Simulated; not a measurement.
Stepwise reaction of `C=C[Si](Cl)(Cl)Cl` with hydrogen fluoride, as a gas-phase model of exchange steps in deposition or etching. ΔE in kJ/mol; ΔG adds harmonic PBE0-D4 terms to CCSD(T)/CBS, at 1 bar.

Calculated with an electronic-structure code (gas phase, PBE0-D4/def2-TZVP geometries, no zero-point term in ΔE). CCSD(T)/CBS is the MP2 limit (def2-TZVPP, def2-QZVPP) plus CCSD(T) − MP2 in def2-TZVPP, frozen cores. This one scheme is used for every species. DFT in def2-TZVPP. B3LYP here is the variant with VWN-RPA as its local correlation; programs differ in this. One conformer a species, not always the lowest.

```csv
step,reaction,PBE-D4,B3LYP-D4,ωB97M-V,CCSD(T)/CBS,ΔG(400 K)
1,`C=C[Si](Cl)(Cl)Cl` + H–F → `C=C[Si](F)(Cl)Cl` + HCl,-39.0,-48.9,-48.0,-44.1,-49.6
2,`C=C[Si](F)(Cl)Cl` + H–F → `C=C[Si](F)(F)Cl` + HCl,-41.9,-52.0,-51.1,-48.7,-53.7
3,`C=C[Si](F)(F)Cl` + H–F → `C=C[Si](F)(F)F` + HCl,-43.8,-54.0,-53.0,-52.1,-56.9
```

**Question.** By hand: ΔE of the 3 steps together at CCSD(T)/CBS.

**Answer.** (-44.1) + (-48.7) + (-52.1) = -144.9 kJ/mol, or -48.3 kJ/mol a step.

In ΔE each step is lower than the one before. All are downhill at CCSD(T)/CBS. ΔG lies between -56.9 and -49.6 kJ/mol a step. PBE-D4 differs from CCSD(T)/CBS by 5.1 to 8.3 kJ/mol a step. Isolated molecules leave out the surface, adducts and barriers. Largest T1 diagnostic: 0.012.

Wall-clock times of runs on species here (2 to 9 atoms): CCSD(T)/def2-QZVPP single point (2 runs), 0.75 to 0.95 s each on 2 threads; PBE0-D4/def2-TZVP vibrational analysis (6 runs), 1.2 s to 2.8 min each on 2 to 4 threads. They ran on various Arm Neoverse and Intel Xeon processors (where recorded). Some hosts were shared, and the program was a development build.
